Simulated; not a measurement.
Reactions of C4H6O2, SMILES `C=C=C(O)CO`.

Calculated with an electronic-structure code (gas phase, PBE0-D4/def2-TZVP geometries, no zero-point term in ΔE). CCSD(T)/CBS adds triple-zeta CCSD(T) − MP2 to the extrapolated MP2 energy (def2 sets, frozen cores). This one scheme is used for every species, atoms too. DFT in def2-TZVPP. Open shells (•) are unrestricted, without spin–orbit coupling. Spin–orbit coupling would lower the free atoms: a little for C, O. One conformer a species, not always the lowest.

| reaction | PBE-D4 (kcal/mol) | CCSD(T)/CBS(def2) (kcal/mol) |
| --- | --- | --- |
| `C=C=C(O)CO` → `O=CCC1CO1` | -9.2 | -8.6 |
| `C=C=C(O)CO` → `C=C(O)CC=O` | -25.0 | -26.0 |
| `C=C=C(O)CO` → `O=CC1(O)CC1` | -20.8 | -18.9 |
| `C=C=C(O)CO` + H₂ → `C=C=CCO` + H₂O | -18.4 | -22.4 |
| `C=C=C(O)CO` + `[SiH3]S` → `C=C=C(O)[SiH2]S` + CH₃OH | -5.3 | -5.0 |
| `C=C=C(O)CO` → `C#COC(C)O` | 13.1 | 9.4 |
| `C=C=C(O)CO` → `C=CCC(=O)O` | -43.7 | -45.4 |
| `C=C=C(O)CO` → `COC1C=CO1` | 8.6 | 8.9 |
| `C=C=C(O)CO` + `NCN` → `NCNCO` + `C=C=CO` | 2.9 | 3.7 |
| `C=C=C(O)CO` → 4 C• + 6 H• + 2 O• | 1243.1 | 1197.3 |

Largest T1 diagnostic: 0.014, for `C=CCC(=O)O`.

Wall-clock times of runs on species here (2 to 13 atoms): PBE-D4/def2-TZVPP single point (16 runs), 0.1 to 4.6 s each; CCSD(T)/def2-TZVPP single point (16 runs), 0.1 s to 6.1 min each. They ran on 2 to 4 threads of various Arm Neoverse and Intel Xeon processors (where recorded). Some hosts were shared with other jobs. The program was a development build.
